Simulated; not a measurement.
The first iterations of a band of BF2H2N + H2 (8 atoms, charge 0, multiplicity 1).

All numbers below come from RKS PBE0-D4/def2-SVP.

```
movable images  : 5
climbing image  : yes
spring          : 5.0 eV/Å²
optimiser       : quadratic models (default)
start path      : through a guess of the saddle point
force threshold : 0.03 eV/Å
iteration limit : 60
end points      : relaxed
```

Image 0:

```xyz
8
Properties=species:S:1:pos:R:3
B 0.085 -0.675 0.234
N 0.035 -0.272 1.570
H -0.829 -0.230 2.090
H 0.863 -0.018 2.090
F 1.238 -0.732 -0.423
F -1.018 -1.015 -0.422
H -0.406 3.124 1.032
H -0.307 2.372 1.100
```

Image 6:

```xyz
8
Properties=species:S:1:pos:R:3
B 0.064 0.351 0.061
N -0.133 0.343 1.725
H -0.378 -0.603 2.027
H 0.729 0.621 2.195
F 1.062 -0.577 -0.133
F -1.166 -0.066 -0.394
H 0.362 1.508 -0.217
H -0.881 0.978 2.006
```

| iteration | highest image above the first end (eV) | largest band force component (eV/Å) |
| --- | --- | --- |
| 1 | 3.870 | 6.309 |
| 2 | 2.578 | 3.147 |
| 3 | 2.357 | 15.002 |
| 4 | 1.813 | 2.907 |
| 5 | 1.231 | 3.522 |

Task: Does the band converge within its limit, and where does its top end?

Result: The run converged. It ended after 17 iterations with the highest image 1.665 eV above the first end. Neighbouring images differ by up to 1.5 eV, so the band resolves the path poorly. A vibrational analysis at the climbing image gives one clearly imaginary mode, 1412i cm⁻¹: a first-order saddle point. The orbitals stay closed-shell, which can raise the energy where a bond breaks towards radicals; this wasn't checked here.

The run took 2.7 min on 1 thread of Arm Neoverse V2 (shared host), peak memory 0.14 GiB.
